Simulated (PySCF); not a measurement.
**B(pzH)Br3, C3H4BBr3N2**

Geometry (Å), atoms numbered from 1 in this order:
```xyz
13

B    -0.048    0.057   -1.907
N    -0.003    0.092   -0.334
C    -0.851    0.684    0.504
C    -0.510    0.345    1.807
C     0.589   -0.485    1.696
N     0.859   -0.616    0.396
H    -1.645    1.311    0.148
H    -0.999    0.666    2.702
H     1.174   -0.974    2.449
H     1.611   -1.122   -0.065
Br    1.798   -0.467   -2.497
Br   -0.568    1.867   -2.532
Br   -1.407   -1.359   -2.366
```

The calculation used GIAO PBE0/def2-SVP magnetisability, rotational g tensor and spin-rotation constants, non-relativistic, gas phase in PySCF 2.14.0. Geometry: GFN2-xTB.

The calculation is non-relativistic, which matters for the atoms heavier than Zn.

Problem. Give the nuclear spin-rotation constants along the inertial axes (H = +C I·J) beside the isotropic shieldings.

Solution. Rotational constants 0.5472, 0.4788, 0.4570 GHz. A star marks the isotopologue with that one atom substituted, in its own axes.
```
atom  isotope  Caa (kHz)  Cbb (kHz)  Ccc (kHz)  mean (kHz)  σ (ppm)
  B1      11B      0.128      0.088      0.087       0.101     96.4
  N2      14N      0.088      0.083      0.030       0.067     19.5
  N6      14N      0.062      0.073      0.030       0.055     71.9
  H7       1H     -0.040      0.041     -0.048      -0.016     23.3
  H8       1H      0.005     -0.011     -0.053      -0.019     25.4
  H9       1H      0.016     -0.018     -0.052      -0.018     24.6
 H10       1H     -0.048      0.046     -0.043      -0.015     20.8
Br11     79Br      0.759      0.283      0.490       0.511   2456.2
Br12     79Br      0.718      0.476      0.489       0.561   2385.5
Br13     79Br      0.913      0.712      0.311       0.645   2285.5
  C3     13C*      0.194      0.208      0.060       0.154     58.3
  C4     13C*      0.192      0.156      0.051       0.133     87.4
  C5     13C*      0.228      0.153      0.059       0.147     69.5
```
For the geometry as given, no vibrational averaging.

The PySCF run behind this (13 atoms in its input) took 62 s of wall time on one thread of Arm Neoverse V1, with a peak memory of 0.99 GiB. The host was shared with other jobs.
